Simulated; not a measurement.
All-electron atom: Ac V in [Hg] 6p5. All-electron calculation, non-relativistic Kohn-Sham, BLYP, spin-polarised, spherical densities, point nucleus; open shells are filled with parallel spins first (spin-orbit coupling, left out, can overturn this in heavy ions); relativity is left out, which matters for an element this heavy. Program: a radial shooting solver on a logarithmic mesh with Libxc functionals.

Normalised radial functions P(r) = r R(r), r in bohr:

```
   r/bohr * 6s down, o 6p down (the largest magnitude, 0.925, reaches the edge; | marks zero, & curves that meet)
0.0005662                             &
0.0007612                             o*
 0.001023                             o*
 0.001365                             o*
 0.001835                             o*
 0.002467                             o *
 0.003317                             o *
  0.00446                             o  *
 0.005996                             |o *
 0.007997                             |o *
  0.01075                             | o*
  0.01446                             | &
  0.01944                             |* o
  0.02613                           * |   o
  0.03513                         *   |    o
  0.04686                        *    |   o
    0.063                         *   |o
   0.0847                          o  |*
   0.1139                       o     |     *
   0.1531                        o    |     *
   0.2058                            *| o
   0.2745                   *         |        o
   0.3691                      *      |     o
   0.4963                       o     |      *
   0.6672               o             |              *
   0.8971                       o     |  *
    1.196            *                |           o
    1.609  *                          |                        o
    2.163         *                   |                     o
    2.908                     *       |           o
    3.909                           * |  o
    5.256                             *o
```

6s down: eigenvalue -63.900 eV, 5 radial nodes at r = 0.0216, 0.0799, 0.197, 0.429, 0.937 bohr, <r> = 1.75 bohr, 90 % of the charge inside 2.46 bohr. 6p down: eigenvalue -50.857 eV, 4 radial nodes at r = 0.0682, 0.189, 0.433, 0.989 bohr, <r> = 1.93 bohr, 90 % of the charge inside 2.74 bohr.

Run time: the calculation behind this took 0.31 s of wall time on one thread (processor not recorded).
